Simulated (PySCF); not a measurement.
Compound: CH9FGe2Si.
Structure used (PBE0-D3(BJ)/def2-SVP), in Å, numbered top down from 1:
```xyz
14
CH9FGe2Si angstrom
C     -2.005    0.667    0.161
Si    -1.067   -0.730    0.994
Ge     0.859   -1.276   -0.303
Ge     2.130    0.778   -0.542
F      0.992    2.061   -0.126
H     -2.350    0.364   -0.839
H     -2.882    0.964    0.756
H     -1.333    1.532    0.051
H     -1.909   -1.957    1.152
H     -0.579   -0.326    2.349
H      0.490   -1.794   -1.708
H      1.759   -2.332    0.370
H      2.611    1.121   -1.965
H      3.285    0.928    0.467
```

Linear response at PBE0/def2-SVPD (PySCF, frozen core in the response, non-relativistic). The PBE0/def2-SVPD calculation is non-relativistic and has no spin–orbit coupling, an omission that weighs most on germanium.

Static isotropic polarisability: 108.80 au (16.12 Å³), principal values 93.5, 104.5, 128.4 au.

Problem. What is the polarisability at 1064 nm and at the sodium D line?

Solution. 110.17 au at 1064 nm (+1.3 %), 113.46 au at 589.3 nm (+4.3 %). The rise at 589.3 nm is 3.40 times that at 1064 nm; a pure ω² law gives 3.26. The lowest singlet lies at 209 nm, shorter than both wavelengths.

Problem. What is the isotropic C6 coefficient between two such molecules, C6 = (3/π)∫α(iω)² dω?

Solution. 3842 au (Eh·bohr⁶) by a ten-point quadrature over imaginary frequencies, which is 2300 eV·Å⁶ or 222 J·nm⁶/mol.

Problem. Which effective excitation energy ω̄ makes London's formula C6 = (3/4)α²ω̄ exact here?

Solution. ω̄ = 4·C6/(3α²) = 0.433 Eh = 11.8 eV. A one-pole form α(ω) = α/(1 − ω²/ω̄²) fitted to the 1064 nm value gives 10.4 eV.

Problem. How anisotropic is the static polarisability, by Δα² = ½[(α1 − α2)² + (α2 − α3)² + (α3 − α1)²]?

Solution. Δα = 30.9 au, or 0.28 of the isotropic value.

Problem. The lowest 6 singlets have (eV, f): 5.92, 0.090; 6.61, 0.001; 6.66, 0.019; 6.81, 0.225; 6.95, 0.086; 7.20, 0.002. What share of the static polarisability do they carry in the sum over states α = Σ f/ω²?

Solution. 7.19 au, 6.6 % of α; the largest term, 3.60 au, is that of the state at 6.81 eV. Their oscillator strengths add up to 0.42. Higher states carry the rest.

Problem. How many electrons N does the Slater–Kirkwood formula C6 = (3/4)·√N·α^(3/2) need to give this C6?

Solution. N = (4·C6/3)²/α³ = 20.4; the species has 102 electrons in all.

Problem. What three-body coefficient follows from the one-pole estimate C9 = (3/4)·α·C6?

Solution. 314000 au. This is an estimate from the two numbers above, not a computed integral.

Problem. What n − 1 at the D line would an ideal gas of it have at 273.15 K and 1 atm (2.6868 × 10¹⁹ cm⁻³), by n − 1 = 2π·N·α′?

Solution. 28.38 × 10⁻⁴, a formal value whether or not that pressure can be reached.

Problem. What molar refraction at the D line follows from R = (4π/3)·N_A·α′, with α′ the polarisability volume?

Solution. α′ = 16.81 Å³ gives R = 42.41 cm³/mol, for isolated, non-vibrating species.

One conformer stands for the species.

The TDDFT PBE0/def2-SVPD run behind this (14 atoms in its input) needed 49 s of wall time on one thread (processor not recorded).
